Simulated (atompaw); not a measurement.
# Building the PAW (atompaw) potential for tantalum (PBE, scalar-relativistic).

* Element: Ta
* Generator: atompaw 4.2.0.5
* Type: PAW
* Functional: PBE
* Relativity: scalar-relativistic
* Frozen core: [Kr] 4d10 4f14 5s2
* Valence charge: 11
* Reference configuration: 5p6 5d3 6s1.5 6p0.5
* Partial waves: 6s (bound): rc 2.45 bohr; 6s channel at 0.75 Ry: rc 2.45 bohr; 5p (bound): rc 2.00 bohr; 6p (bound): rc 2.45 bohr; 5d (bound): rc 2.30 bohr; 5d channel at 0.4 Ry: rc 2.45 bohr
* Local potential: troulliermartins scheme with l = 3 at -0.5 Ry, radius 2.45 bohr
* Core correction: smooth core density matched at 2.20 bohr
* Augmentation charge: besselshape compensation charge, radius 2.25 bohr; PAW radius 2.45 bohr; waves and projectors: custom polynom vanderbiltortho

All-electron outer shells of the reference configuration (PBE, scalar-relativistic, ld1.x):

```json
{"shell": "5s", "level (eV)": "-73.79", "outermost node (bohr)": "0.54", "outermost maximum (bohr)": "0.98"}
{"shell": "5p", "level (eV)": "-40.18", "outermost node (bohr)": "0.58", "outermost maximum (bohr)": "1.13"}
{"shell": "4f", "level (eV)": "-25.49", "outermost node (bohr)": "–", "outermost maximum (bohr)": "0.44"}
{"shell": "6s", "level (eV)": "-5.95", "outermost node (bohr)": "1.32", "outermost maximum (bohr)": "2.74"}
{"shell": "5d", "level (eV)": "-4.26", "outermost node (bohr)": "0.65", "outermost maximum (bohr)": "1.58"}
{"shell": "6p", "level (eV)": "-1.77", "outermost node (bohr)": "1.59", "outermost maximum (bohr)": "3.80"}
```

Problem. Estimate the cutoffs (Ry, on a coarse ladder) from which the occupation-weighted sum of valence levels, in a spherical-Bessel basis at the reference potential, stays within 10 and 1 mRy of its value at 400 Ry.

Solution. 25 Ry and 35 Ry.

Problem. What does a ghost test show?

Solution. Ghost state, extra bound levels that the all-electron valence spectrum of the same l lacks: s at -62.1 eV. A true bound ghost makes a file unfit for plane-wave use.

Problem. Is the overlap operator S = 1 + Σ q|β⟩⟨β| positive definite (Bessel basis up to 400 Ry)?

Solution. Yes: its lowest eigenvalue is 0.30 (s channel).

Problem. Which valence shell sets the plane-wave cutoff?

Solution. 5p: its level needs 30 Ry to come within 1 mRy, against 18 Ry for 5d.

Cost: the atompaw run behind this needed 10 s (wall time) on one thread (processor not recorded).
